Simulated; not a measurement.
The numbers below are computed, except where a source is named.
Sb3+, configuration [Kr] 4d9 5s2 6s1 (not the ground configuration). Code: a radial shooting solver on a logarithmic mesh with Libxc functionals. Model: scalar-relativistic Kohn-Sham, LDA (Slater exchange, Perdew-Wang correlation), spin-polarised, spherical densities, finite nucleus; open shells are filled with parallel spins first (spin-orbit coupling, left out, can overturn this in heavy ions); Fermi nuclear charge, rms radius 4.6802 fm.

Radial electron density D(r) = 4 pi r^2 rho(r):

r (bohr),D(r) (e/bohr),spin D(r)
0.001141,2.121,0.000181
0.001535,3.530,0.000300
0.00208,5.871,0.000497
0.002796,9.452,0.000795
0.00379,15.01,0.00125
0.005095,22.77,0.00186
0.00685,32.98,0.00261
0.009284,45.30,0.00338
0.01248,56.92,0.00381
0.01692,64.74,0.00343
0.02274,65.22,0.00203
0.03082,59.86,0.000658
0.04144,57.40,0.00329
0.05616,66.87,0.0179
0.07551,81.75,0.0546
0.1023,81.64,0.131
0.1376,64.76,0.251
0.1865,60.44,0.363
0.2507,69.99,0.283
0.3371,55.43,0.0315
0.4568,26.89,0.153
0.6142,22.63,0.839
0.8323,23.45,1.23
1.119,13.56,0.926
1.517,5.249,0.447
2.039,1.891,0.0691
2.763,0.5800,0.116
3.715,0.4264,0.376
5.035,0.2173,0.216
6.77,0.02818,0.0282
9.175,0.0006051,0.000605

D(r) has 4 maxima, at r = 0.0200, 0.0879, 0.257, 0.738 bohr, and minima at 0.0389, 0.168, 0.549 bohr, inside which lie 1.99, 11.16, 28.98 electrons.

Run time: the calculation behind this took 0.21 s on one thread (processor not recorded).
